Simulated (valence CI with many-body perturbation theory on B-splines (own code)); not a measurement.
Energy levels of W³⁺

Level of theory: relativistic CI+MBPT: three valence electrons over a frozen Dirac-Fock core [Xe] 4f14, a basis of 7 s, 7 p, 8 d, 6 f, 4 g, 1 h functions for each j, with the one-electron correlation potential Σ1, the two-electron term Σ2, the three-electron term Σ3, Breit, model QED; selected CI, second order for the rest, scaled by the run's own slope (own B-spline code, finite nucleus).

Against 56 firmly paired measured levels this calculation errs by 1218 cm⁻¹ on average and by 2923 at most. With 13 doubtful pairs counted in, the figures over all 69 are 1232 and 2923. The measured levels come from a selection out of J. Phys. B 45, 035001 (2012). Levels without a partner in it may be off by more, other configurations by 1,000 to 8,000 cm⁻¹.

Levels 46 to 90 of 239, with energies above the lowest level, 5d³ ⁴F_3/2. "Leading %" is the weight of the configuration and term that name the level; weights of strongly mixed levels are sums over their largest components and can fall short, so below about 35 % the name and the second component can differ from the true leading terms, or belong to a minority configuration. In the jj column 3d3/2^4 stands for four electrons in 3d with j = 3/2.

```
No.  Configuration  Term     J  E (eV)  Leading %                Leading jj      g
 46          5d²6p   ⁴F°   7/2  12.569         46      5d5/2^2 6p1/2 (38 %)  1.210
 47          5d²6p   ⁴D°   3/2  12.607         35  5d3/2 5d5/2 6p1/2 (64 %)  1.200
 48          5d²6p   ²S°   1/2  12.718         47  5d3/2 5d5/2 6p1/2 (69 %)  1.618
 49          5d²6p   ²F°   7/2  12.869         29      5d3/2^2 6p3/2 (50 %)  1.147
 50          5d²6p   ⁴D°   5/2  12.931         54  5d3/2 5d5/2 6p1/2 (52 %)  1.198
 51          5d²6p   ⁴D°   1/2  13.049         81      5d3/2^2 6p3/2 (49 %)  0.154
 52          5d²6p   ⁴D°   3/2  13.055         45  5d3/2 5d5/2 6p1/2 (72 %)  1.372
 53          5d²6p   ⁴G°   9/2  13.182         46  5d3/2 5d5/2 6p3/2 (84 %)  1.183
 54          5d²6p   ²G°   7/2  13.359         52  5d3/2 5d5/2 6p3/2 (78 %)  1.040
 55          5d²6p   ²F°   5/2  13.376         39  5d3/2 5d5/2 6p3/2 (65 %)  1.066
 56          5d²6p   ²F°   7/2  13.655         61  5d3/2 5d5/2 6p3/2 (40 %)  1.169
 57          5d²6p   ⁴D°   3/2  13.669         71  5d3/2 5d5/2 6p3/2 (69 %)  1.103
 58          5d²6p   ⁴G°  11/2  13.673         94      5d5/2^2 6p3/2 (60 %)  1.264
 59          5d²6p   ⁴S°   3/2  13.794         50      5d5/2^2 6p1/2 (66 %)  1.547
 60          5d²6p   ²H°   9/2  13.825         41      5d5/2^2 6p1/2 (35 %)  1.117
 61          5d²6p   ²F°   5/2  13.864         56      5d5/2^2 6p1/2 (55 %)  1.045
 62          5d²6p   ²G°   7/2  13.950         55  5d3/2 5d5/2 6p3/2 (44 %)  1.087
 63          5d²6p   ²P°   1/2  14.174         43  5d3/2 5d5/2 6p3/2 (80 %)  1.439
 64          5d²6p   ⁴D°   5/2  14.254         46  5d3/2 5d5/2 6p3/2 (56 %)  1.270
 65          5d²6p   ⁴P°   3/2  14.279         57      5d3/2^2 6p3/2 (37 %)  1.522
 66          5d²6p   ²G°   9/2  14.421         83  5d3/2 5d5/2 6p3/2 (41 %)  1.133
 67          5d²6p   ²D°   5/2  14.495         37  5d3/2 5d5/2 6p3/2 (79 %)  1.327
 68          5d²6p   ⁴D°   7/2  14.570         49  5d3/2 5d5/2 6p3/2 (68 %)  1.265
 69          5d²6p   ²D°   3/2  14.618         33  5d3/2 5d5/2 6p3/2 (58 %)  1.230
 70          5d²6p   ²P°   1/2  14.776         41      5d5/2^2 6p3/2 (48 %)  1.570
 71          5d²6p   ²D°   3/2  14.943         65  5d3/2 5d5/2 6p3/2 (60 %)  1.001
 72          5d²6p   ²D°   5/2  14.952         62  5d3/2 5d5/2 6p3/2 (52 %)  1.295
 73          5d²6p   ²G°   9/2  15.003         48  5d3/2 5d5/2 6p3/2 (54 %)  1.028
 74          5d²6p   ²F°   7/2  15.241         45      5d5/2^2 6p3/2 (90 %)  1.225
 75          5d²6p   ²P°   1/2  15.301         77  5d3/2 5d5/2 6p3/2 (46 %)  0.667
 76          5d²6p   ²H°  11/2  15.418         94  5d3/2 5d5/2 6p3/2 (59 %)  1.099
 77          5d²6p   ²D°   5/2  15.474         40      5d5/2^2 6p3/2 (55 %)  1.262
 78          5d²6p   ²F°   7/2  15.553         67      5d5/2^2 6p3/2 (47 %)  1.127
 79          5d²6p   ²P°   3/2  15.828         58      5d5/2^2 6p3/2 (69 %)  1.221
 80          5d²6p   ²F°   5/2  15.955         71      5d5/2^2 6p3/2 (54 %)  0.951
 81         5d6s6p   ⁴F°   3/2  16.402         77     5d3/2 6s 6p1/2 (91 %)  0.527
 82         5d6s6p   ⁴D°   1/2  16.800         44     5d3/2 6s 6p1/2 (41 %)  0.396
 83         5d6s6p   ⁴F°   5/2  16.858         68     5d3/2 6s 6p1/2 (63 %)  1.082
 84          5d²6p   ²P°   1/2  16.937         51      5d5/2^2 6p1/2 (36 %)  0.407
 85         5d6s6p   ⁴D°   3/2  17.093         66     5d3/2 6s 6p1/2 (61 %)  1.180
 86         5d6s6p   ⁴D°   5/2  17.647         60     5d5/2 6s 6p1/2 (71 %)  1.385
 87         5d6s6p   ⁴F°   7/2  17.719         70     5d5/2 6s 6p1/2 (67 %)  1.283
 88          5d²6p   ²P°   3/2  17.940         82      5d5/2^2 6p3/2 (70 %)  1.317
 89         5d6s6p   ²D°   5/2  18.062         38     5d3/2 6s 6p3/2 (71 %)  1.229
 90         5d6s6p   ²D°   3/2  18.324         60     5d5/2 6s 6p1/2 (45 %)  0.979
```

Names give the largest LS component (configuration and term), which can be under half, so a name can repeat, a term be missing and a line seem to break the LS rules; names also repeat where a configuration has a term twice.

Where two levels of one J and parity lie close, their mixing, g and order are uncertain.

A search for close pairs with matching labels leaves over some of the measured levels. Their partners were chosen among the remaining computed levels of the same J and parity, by name and nearness together, and the table shows the pairs that fall among the levels above. Energies are in cm⁻¹ above the measured ground level. Weight is the share of the computed level that has the source's configuration and term, or its configuration where the label shows no term; it is summed over the four largest components and can fall short. A dash means that none of the four has the name.

| No. | Label in the source | J | Measured | Computed | Difference | Weight % | Pairing |
| --- | --- | --- | --- | --- | --- | --- | --- |
| 47 | 5d2(1D) 6p 2D° | 3/2 | 99867.2 | 101683.2 | +1816 | 11 | by weight and nearness; doubtful: the computed level leads with another term; another computed level of its J and parity would differ by only +1232 |
| 53 | 5d2(3F) 6p 4F° | 9/2 | 105263.4 | 106323.5 | +1060 | 23 | by weight and nearness; doubtful: the computed level leads with another term |
| 56 | 5d2(1G) 6p 2G° | 7/2 | 108872.0 | 110138.4 | +1266 | – | by nearness; doubtful: the computed level leads with another term |
| 67 | 5d2(3P) 6p 4P° | 5/2 | 115317.7 | 116912.9 | +1595 | 24 | by weight and nearness; doubtful: the computed level leads with another term; another computed level, with 34 % of this name, would differ by +9487 |

The run behind this took 2.8 min of wall time on one thread of Intel Xeon at 2.3 GHz. The host was shared with other jobs.
